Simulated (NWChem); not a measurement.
System: C₂H₅FOSi; SMILES [C@H](C=O)([SiH3])F

Input file for NWChem:

```
start job
memory heap 200 mb stack 900 mb global 1100 mb
geometry units angstroms noautoz
  O      0.807620     1.986511     0.090859
  C     -0.204212     1.368351     0.281342
  C     -0.508155     0.041088    -0.357793
  F     -1.734753    -0.413122     0.081058
  Si     0.835339    -1.280719     0.023188
  H     -1.015702     1.723605     0.970158
  H     -0.547675     0.191732    -1.453897
  H      0.365732    -2.573148    -0.551251
  H      0.979771    -1.400628     1.502144
  H      2.121897    -0.864693    -0.600134
end
basis spherical
  O library 6-31g*
  C library 6-31g*
  F library 6-31g*
  Si library 6-31g*
  H library 6-31g*
end
dft
  xc b3lyp
  iterations 150
  mulliken
end
task dft energy
```

The geometry was optimised at PBE0/def2-SVP. B3LYP is NWChem's, with the RPA form of VWN correlation.

Question: What results follow from this input? (B3LYP/6-31G* (spherical d).) Quantities: energy (Ha); highest occupied level (eV); orbital gap (eV); dipole (D).

Answer: 
| Property | Result |
|---|---|
| energy (Ha) | -543.74 |
| highest occupied level (eV) | -7.29 |
| orbital gap (eV) | 6.22 |
| dipole (D) | 1.24 |
